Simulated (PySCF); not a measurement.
Mayer bond orders and bond lengths

Compound: InMe2(nacnacMe), C₉H₁₉InN₂.
Cartesian coordinates in Å at the PBE0-D3(BJ)/def2-SVP level; atoms count from 1:
```
atom  x, y, z in Å
In1    1.190   -0.001    1.001
C2     0.669    0.144    3.104
H3    -0.420    0.261    3.206
H4     1.159    1.007    3.579
H5     0.975   -0.761    3.650
C6     3.165   -0.154    0.112
H7     3.069   -0.315   -0.972
H8     3.737   -0.989    0.541
H9     3.741    0.770    0.276
N10    0.066    1.539   -0.097
C11    0.491    2.902    0.120
C12   -0.941    1.282   -0.915
C13   -1.620    2.440   -1.602
C14   -1.452    0.002   -1.214
C15   -1.072   -1.279   -0.763
C16   -1.869   -2.435   -1.314
N17   -0.093   -1.538    0.088
C18    0.193   -2.901    0.467
H19    0.870    3.383   -0.800
H20    1.311    2.923    0.854
H21   -0.313    3.545    0.521
H22   -2.041    3.142   -0.865
H23   -0.901    3.012   -2.210
H24   -2.431    2.098   -2.255
H25   -2.286    0.004   -1.915
H26   -2.646   -2.093   -2.007
H27   -2.354   -3.001   -0.502
H28   -1.216   -3.145   -1.847
H29    0.490   -3.532   -0.391
H30   -0.663   -3.399    0.959
H31    1.028   -2.921    1.183
```

Bond orders from the PBE0/pcSseg-1 (def2-TZVP on In) density (PySCF). Geometry: PBE0-D3(BJ)/def2-SVP, one conformer, isolated molecule. Atoms past krypton carry effective core potentials; spin–orbit coupling is left out.

(1) Set the Mayer orders of the bonds between heavy atoms beside their lengths.

## Answers

(1) 
```tsv
bond	length (Å)	Mayer order
In1–C2	2.171	0.948
In1–C6	2.171	0.948
In1–N10	2.200	0.332
In1–N17	2.201	0.332
N10–C11	1.444	1.006
N10–C12	1.323	1.476
C12–C13	1.508	1.063
C12–C14	1.410	1.346
C14–C15	1.411	1.345
C15–C16	1.508	1.063
C15–N17	1.323	1.477
N17–C18	1.444	1.006
```

By pair of heavy elements: C–In: all 2 within 0.02 of one another (0.948 to 0.948). In–N: all 2 within 0.02 of one another (0.332 to 0.332). C–N: lowest N10–C11 and N17–C18 (1.006, 1.444 Å), highest C15–N17 and N10–C12 (1.477, 1.323 Å). C–C: lowest C12–C13 and C15–C16 (1.063, 1.508 Å), highest C12–C14 and C14–C15 (1.346, 1.410 Å). Bonds named together lie within 0.004.

And the bonds to hydrogen?

C–H: 0.92 to 0.95 (19 bonds).

Sum the orders of all bonds at each heavy atom with more than one neighbour.

In1 2.560, C2 3.763, C6 3.764, N10 2.814, C11 3.857, C12 3.885, C13 3.885, C14 3.614, C15 3.885, C16 3.885, N17 2.815, C18 3.856. Orders between atoms that aren't bonded are not in these sums.

The Mayer order sums products of elements of PS (density times overlap matrix) between the two atoms' basis functions, so it depends on the basis set.

The PBE0/pcSseg-1 In:def2-TZVP NMR shielding run behind this (31 atoms in its input) needed 2.2 min of wall time on 2 threads of Intel Xeon Platinum 8259CL, with a peak memory of 2.6 GiB. The host was shared with other jobs, which can slow a run.
